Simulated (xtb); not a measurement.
xtb input:

```bash
xtb mol.xyz --gfn 1 --sp --chrg 0 --uhf 0
```
mol.xyz:
```
16

C      2.65482464     0.60617953    -0.46869820
C      1.45565457    -0.21464940    -0.00400056
C      0.13425509     0.50211657    -0.24165901
C     -1.09223806    -0.27319619     0.20229246
O     -1.01330587    -1.37383477     0.69692754
C     -2.42672820     0.40880534    -0.00796481
H      2.71042546     1.56197940     0.05852821
H      2.59713841     0.82325721    -1.53835334
H      3.59033933     0.07405965    -0.28890987
H      1.43588541    -1.17777545    -0.51803410
H      1.54791934    -0.44862058     1.05858876
H      0.00795939     0.74407910    -1.30409680
H      0.11909622     1.47198759     0.27046283
H     -2.56761132     0.64777003    -1.06495225
H     -2.45658009     1.35495021     0.53820845
H     -3.23273324    -0.23654398     0.33331869
```

### Question
Which total energy does the run end on?

### Answer
-20.66940 Eh (GFN1-xTB).
